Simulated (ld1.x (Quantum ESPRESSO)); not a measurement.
## LDA (PZ) RRKJ dataset for Nd (Z = 60), fully relativistic all-electron reference.

ld1.x (Quantum ESPRESSO) 7.5 was run on this input:

```
&input
   title='Nd', zed=60., rel=2, dft='PZ', iswitch=3,
   config='[Xe] 4f4 5d0 6s2 6p0', rel_dist='average',
   nld=7, rlderiv=4.55, eminld=-2.0, emaxld=5.0, deld=0.02
 /
 &inputp
   pseudotype=2, tm=.false., lloc=-1, rcloc=2.25,
   nlcc=.false.,
   file_pseudopw='Nd.UPF', file_wfcaegen='ae.wfc', file_wfcncgen='nc.wfc', file_beta='beta', file_chi='chi'
 /
4
6S  1  0   2.00   0.00  2.85  2.85  0.0
6P  2  1   0.00   0.00  4.20  4.20  0.0
5D  3  2   0.00   0.00  2.70  2.70  0.0
4F  4  3   4.00   0.00  1.20  1.20  0.0
 &test
   configts(1)='4f4 5d0 6s2 6p0'
 /
```

Command:

```bash
ld1.x < Nd.in > Nd.out
```

The program printed (shortened: banner, matrices, multipoles, cross overlaps and the repeated all-electron block are left out):

```
[... start of the log left out ...]
     ------------------------ End of All-electron run ------------------------

     --------------------- Generating NC pseudopotential ---------------------

      Generating local potential from pseudized AE potential:
      Matching radius rcloc =   2.2500

      Local pseudo, rcloc= 2.238 Estimated cut-off energy=     4.97 Ry

     Fully relativistic calculation: |psi|^2

     Wfc 6S LC norm =  0.99997523 SC norm =  0.00002387 missing  0.00000090

     Wfc 6P LC norm =  0.99998662 SC norm =  0.00001329 missing  0.00000009

     Wfc 6P LC norm =  0.99998789 SC norm =  0.00001048 missing  0.00000163

     Wfc 5D LC norm =  0.99995014 SC norm =  0.00004985 missing  0.00000001

     Wfc 5D LC norm =  0.99995319 SC norm =  0.00004573 missing  0.00000107

     Wfc 4F LC norm =  0.99962909 SC norm =  0.00037091 missing  0.00000000

     Wfc 4F LC norm =  0.99963739 SC norm =  0.00036256 missing  0.00000005
     Message from routine compute phi:
     negative determinant

      ld=   0.462322 f2ae  0.343587 faenor  0.139829
           0        1258        1257   100.04853695435048

 %%%%%%%%%%%%%%%%%%%%%%%%%%%%%%%%%%%%%%%%%%%%%%%%%%%%%%%%%%%%%%%%%%%%%%%%%%%%%%
     Error in routine compute_chi (1):
     n is too large
 %%%%%%%%%%%%%%%%%%%%%%%%%%%%%%%%%%%%%%%%%%%%%%%%%%%%%%%%%%%%%%%%%%%%%%%%%%%%%%

     stopping ...
```

The run stopped because the Bessel-function wave could not be built (negative determinant in compute_phi), and the routine for χ then failed on it.

The run took about 0.23 s on one core of a shared server CPU.
